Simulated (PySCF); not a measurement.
Geometry:
```tsv
atom	x (Å)	y (Å)	z (Å)
Sn1	-0.519	-0.808	1.177
F2	-1.809	-0.242	2.494
F3	-0.049	-2.605	1.696
C4	-1.135	-0.555	-0.886
Sn5	0.538	0.797	-1.169
F6	0.066	2.594	-1.684
F7	1.827	0.226	-2.485
C8	1.155	0.542	0.894
H9	-2.122	-0.085	-1.003
H10	-1.081	-1.473	-1.490
H11	1.103	1.458	1.499
H12	2.141	0.068	1.009
```

Geometry: PBE0-D3(BJ)/def2-SVP; GIAO absolute shieldings from PySCF 2.14.0 with density-fitted response routines, gas phase, scalar relativity only through the core potential, averaged over equivalent atoms.

At wB97X-D/pcSseg-1 (def2-TZVP on Sn) (222 basis functions, 2.1 min wall time on 1 thread of an Intel Xeon, shared host):
| atoms | σ (ppm) |
| --- | --- |
| F2/F3/F6/F7 | 353.0 |
| C4/C8 | 147.1 |
| H9/H10/H11/H12 | 28.60 |

Estimate the result of repeating the calculation with PBE0/pcSseg-1 (def2-TZVP on Sn).

Results:


| atoms | σ at PBE0/pcSseg-1 (def2-TZVP on Sn) | change |
| --- | --- | --- |
| F2/F3/F6/F7 | 343.8 | -9.2 |
| C4/C8 | 144.1 | -3.0 |
| H9/H10/H11/H12 | 28.38 | -0.22 |

The largest change is at F2/F3/F6/F7 (fluorine bonded to Sn). Cost: 222 basis functions, 2.1 min wall time on 1 thread of an Intel Xeon, shared host.

Sn is described by an effective core potential, so it has no shielding of its own here; spin–orbit effects on the atoms bonded to it, which can be large, are absent, and the values of these neighbours are rough.
